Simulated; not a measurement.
Gas-phase electronic energies from the program, PBE0-D4/def2-TZVP geometries. CBS: MP2 limit from def2 TZ/QZ plus the TZ coupled-cluster correction, frozen cores. Functionals use def2-TZVPP. B3LYP here is the variant with VWN-RPA as its local correlation; programs differ in this. Elements past krypton have def2 core potentials. For Sn outer-core shells are correlated without core-valence functions, which leaves a few kJ/mol of doubt a bond. Each species was taken in one conformer, which may not be the lowest.

`[CH3][SnH]([OH])[OH]` → `C[O][SnH2][OH]`  (isomerisation)

```csv
level,ΔE (kcal/mol),difference from CCSD(T)/CBS
PBE-D4,23.8,-1.8
r2SCAN-D4,24.0,-1.6
PBE0-D4,23.6,-2.0
B3LYP-D4,22.8,-2.8
ωB97X-V,22.7,-2.9
ωB97M-V,23.9,-1.7
B2PLYP,24.1,-1.5
PBE,23.7,-1.9
r2SCAN,23.9,-1.7
PBE0,23.6,-2.0
B3LYP,22.7,-2.9
HF/def2-TZVPP,20.1,-5.5
MP2/def2-TZVPP,27.0,1.4
SCS-MP2/def2-TZVPP,24.9,-0.7
CCSD/def2-TZVPP,24.2,-1.4
CCSD(T)/def2-TZVPP,24.6,-1.0
HF/def2-QZVPP,20.0,-5.6
MP2/def2-QZVPP,27.5,1.9
SCS-MP2/def2-QZVPP,25.5,-0.1
HF/CBS(def2),20.0,-5.6
MP2/CBS(def2),28.0,2.4
CCSD/CBS(def2),25.2,-0.4
CCSD(T)/CBS,25.6,0
```

Largest T1 diagnostic among the species: 0.014.

In def2-TZVPP, CCSD(T) changes the Hartree–Fock value by +4.5 kcal/mol (the triples alone add +0.5 kcal/mol) and MP2 changes it by +6.9 kcal/mol.

CCSD(T)/CBS has its own doubt, a few kJ/mol and more with outer-core shells, so smaller differences from it don't rank the levels.

Wall times of runs on species here (10 atoms): PBE-D4/def2-TZVPP single point (2 runs), 1.8 to 2.8 s each on 2 to 4 threads; r2SCAN-D4/def2-TZVPP single point (2 runs), 3.4 to 5.5 s each on 2 to 4 threads; wB97M-V/def2-TZVPP single point (2 runs), 8.5 to 12 s each on 2 to 4 threads; PBE0-D4/def2-TZVP vibrational analysis, 1.7 min on 4 threads. The processor was AMD EPYC 7R13 (where recorded). Some hosts were shared, and the program was a development build.
